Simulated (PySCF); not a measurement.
An unknown gives this computed stick spectrum. Theory: TDDFT CAM-B3LYP/def2-SVPD, vertical, gas phase, core orbitals frozen in the response (PySCF). Geometries: GFN2-xTB, one conformer each.

| state | ν̃ (cm⁻¹) | f | main configurations (H = HOMO, L = LUMO) |
| --- | --- | --- | --- |
| S1 | 28600 | 0.0012 | H→L (97%) |
| S2 | 48270 | 0.0049 | H→L+1 (85%), H→L+2 (9%) |
| S3 | 54370 | 0.0087 | H→L+2 (88%), H→L+1 (8%) |
| S4 | 62480 | 0.169 | H→L+3 (68%), H→L+4 (20%) |
| S5 | 62600 | 0.0035 | H-3→L (92%) |
| S6 | 64330 | 0.027 | H→L+4 (57%), H-1→L (32%) |
| S7 | 66730 | 0.148 | H-1→L (56%), H→L+3 (17%), H→L+4 (16%) |
| S8 | 66760 | 0.012 | H→L+5 (82%) |

Triplets computed (Tamm–Dancoff): 2.89, 5.66, 5.74 eV.

Question: Which structure fits?
A. `CCCO` (C3H8O)
B. `[SiH3]CC[SiH3]` (C2H10Si2)
C. `CC(=O)[SiH2]F` (C2H5FOSi)

Answer: C. Its S1, at 3.55 eV, is the lowest among the candidates; the nearest of the others has S1 at 6.98 eV. S1 is HOMO→LUMO (97%). S1 has the pattern of n→π* at C=O. At the same level the other candidates give, for their lowest levels:
- `[SiH3]CC[SiH3]`: 7.23 eV (f 0.000); 8.04 eV (f 0.000); 8.11 eV (f 0.142); 8.35 eV (f 0.366); 8.51 eV (f 0.003); T1 6.92 eV; HOMO -9.24, LUMO 0.97 eV
- `CCCO`: 6.98 eV (f 0.007); 8.12 eV (f 0.013); 8.52 eV (f 0.011); 8.55 eV (f 0.015); 8.82 eV (f 0.053); T1 6.67 eV; HOMO -9.33, LUMO 1.29 eV

The values belong to the conformer `[CH3:1][C:2](=[O:3])[SiH2:4][F:5]`: C1–C2–Si4–F5 0°.

Without π bonds the low states are Rydberg-like; a valence basis with one diffuse set may place them up to an eV too high.

Time and hardware: 3 timed runs behind this (TDDFT CAM-B3LYP/def2-SVPD; inputs of 10 to 14 atoms) needed 11 to 29 s of wall time each, on one thread of Arm Neoverse N1 (where recorded). Some hosts were shared with other jobs.
